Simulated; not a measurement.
Results of a calculation; reference values are marked as such.
The arsenic ion As4+, configuration [Ar] 3d10 4s0.75 4d0.25 (fractional occupations, a model configuration). Code: a radial shooting solver on a logarithmic mesh with Libxc functionals. Model: Dirac Kohn-Sham, PBE, spin-unpolarised, spherical densities, point nucleus; open shells fill j = l - 1/2 first.

Spin-orbit splittings of the eigenvalues, e(l+1/2) - e(l-1/2), with zeta = 2 splitting/(2l+1) and mean radii in bohr:

shell,occ.,splitting (eV),zeta (eV),<r> j=l-1/2,<r> j=l+1/2
2p,6,36.58,24.39,0.1746,0.1783
3p,6,5.036,3.357,0.6087,0.6191
3d,10,0.7412,0.2965,0.6635,0.6677
4p,0,0.5652,0.3768,1.879,1.902
4d,0.25,0.06443,0.02577,2.535,2.542
4f,0,0.0007922,0.0002263,3.662,3.663

The run behind this needed 0.14 s of wall time on one thread (processor not recorded).
